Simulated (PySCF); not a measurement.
Isomers of C7H9FO, mass 128.064 u with the commonest isotopes. Theory: PBE0-D3(BJ)/def2-SVP geometry optimisation, gas phase (PySCF 2.14.0). One conformer each, none proved a minimum here; rigid rotors.

Question: Order these by rotational constant C, largest first.
A. `[CH2:1]=[CH:2][C@H:3]1[CH2:4][CH2:5][C:6]([F:7])=[CH:8][O:9]1` with C1–C2–C3–C4 105°, C2–C3–C4–C5 63°, C3–C4–C5–C6 43°, C4–C5–C6–F7 165°, C6–C8–O9–C3 -13°
B. `[CH2:1]=[C:2]1[C:3](=[CH2:4])[C@H:5]([F:6])[C@@H:7]1[O:8][CH3:9]` with C5–C7–O8–C9 79°
C. `[CH3:1][C:2]#[C:3][C@:4]1([F:5])[CH2:6][CH2:7][O:8][CH2:9]1` with C3–C4–C6–C7 -162°, C4–C6–C7–O8 38°, C6–C7–O8–C9 -24°, C7–O8–C9–C4 -1°
D. `O=C1C[C@@H]2CC[C@H]1[C@H]2F`
E. `[CH:1]#[C:2][C@@H:3]1[CH2:4][CH2:5][C@@:6]1([F:7])[O:8][CH3:9]` with C5–C6–O8–C9 171°, C2–C3–C4–C5 -140°, C3–C4–C5–C6 18°, C4–C5–C6–F7 93°, C2–C3–C6–C5 140°

Answer: D (1431 MHz), E (1154 MHz), A (1037 MHz), B (979.7 MHz), C (853.4 MHz).

Question: Order these by rotational constant B, smallest first.
A. `O=C1C[C@@H]2CC[C@H]1[C@H]2F`
B. `[CH2:1]=[CH:2][C@H:3]1[CH2:4][CH2:5][C:6]([F:7])=[CH:8][O:9]1` with C1–C2–C3–C4 105°, C2–C3–C4–C5 63°, C3–C4–C5–C6 43°, C4–C5–C6–F7 165°, C6–C8–O9–C3 -13°
C. `[O:1]=[CH:2][C@@:3]12[CH2:4][CH2:5][C@@H:6]1[CH2:7][C@H:8]2[F:9]` with O1–C2–C3–C4 -7°
D. `[CH:1]#[C:2][C@@H:3]1[CH2:4][CH2:5][C@@:6]1([F:7])[O:8][CH3:9]` with C5–C6–O8–C9 171°, C2–C3–C4–C5 -140°, C3–C4–C5–C6 18°, C4–C5–C6–F7 93°, C2–C3–C6–C5 140°
E. `[CH3:1][C:2]#[C:3][C@:4]1([F:5])[CH2:6][CH2:7][O:8][CH2:9]1` with C3–C4–C6–C7 -162°, C4–C6–C7–O8 38°, C6–C7–O8–C9 -24°, C7–O8–C9–C4 -1°

Answer: E (873.7 MHz), B (1106 MHz), A (1476 MHz), D (1619 MHz), C (1812 MHz).

Question: Order these by radius of gyration √(Σ m r²/M), smallest first.
A. `C1[C@@H]2[C@@H]([C@@H](C(C2)=O)C1)F`
B. `[CH:1]#[C:2][C@@H:3]1[CH2:4][CH2:5][C@@:6]1([F:7])[O:8][CH3:9]` with C5–C6–O8–C9 171°, C2–C3–C4–C5 -140°, C3–C4–C5–C6 18°, C4–C5–C6–F7 93°, C2–C3–C6–C5 140°
C. `[CH2:1]=[C:2]1[C:3](=[CH2:4])[C@H:5]([F:6])[C@@H:7]1[O:8][CH3:9]` with C5–C7–O8–C9 79°
D. `[O:1]=[CH:2][C@@:3]12[CH2:4][CH2:5][C@@H:6]1[CH2:7][C@H:8]2[F:9]` with O1–C2–C3–C4 -7°
E. `[CH3:1][C:2]#[C:3][C@:4]1([F:5])[CH2:6][CH2:7][O:8][CH2:9]1` with C3–C4–C6–C7 -162°, C4–C6–C7–O8 38°, C6–C7–O8–C9 -24°, C7–O8–C9–C4 -1°
F. `[CH2:1]=[CH:2][C@H:3]1[CH2:4][CH2:5][C:6]([F:7])=[CH:8][O:9]1` with C1–C2–C3–C4 105°, C2–C3–C4–C5 63°, C3–C4–C5–C6 43°, C4–C5–C6–F7 165°, C6–C8–O9–C3 -13°

Answer: A (1.847 Å), D (1.940 Å), B (1.970 Å), C (2.046 Å), F (2.079 Å), E (2.259 Å).

| SMILES | point group | Ia (u·Å²) | Ib (u·Å²) | Ic (u·Å²) | κ | μa (D) | μb (D) | μc (D) |
| --- | --- | --- | --- | --- | --- | --- | --- | --- |
| O=C1C[C@@H]2CC[C@H]1[C@H]2F | C1 | 178.43 | 342.36 | 353.12 | -0.94 | 1.28 | 1.47 | 0.39 |
| C#C[C@@H]1CC[C@@]1(F)OC | C1 | 244.45 | 312.14 | 437.81 | 0.02 | 0.16 | 0.01 | 1.21 |
| C=C1C(=C)[C@H](F)[C@@H]1OC | C1 | 214.41 | 342.05 | 515.87 | -0.28 | 0.37 | 0.50 | 1.60 |
| CC#C[C@]1(F)CCOC1 | C1 | 135.94 | 578.44 | 592.21 | -0.99 | 2.14 | 0.80 | 1.46 |
| O=C[C@@]12CC[C@@H]1C[C@H]2F | C1 | 247.51 | 278.84 | 437.90 | 0.48 | 2.13 | 2.27 | 0.01 |
| C=C[C@H]1CCC(F)=CO1 | C1 | 163.30 | 456.79 | 487.34 | -0.93 | 1.50 | 1.40 | 0.47 |

Cost: 6 timed runs behind this (PBE0-D3(BJ)/def2-SVP geometry optimisation; inputs of 18 atoms) took 53 s to 4.9 min of wall time each (median 1.9 min), on one thread (processor not recorded).
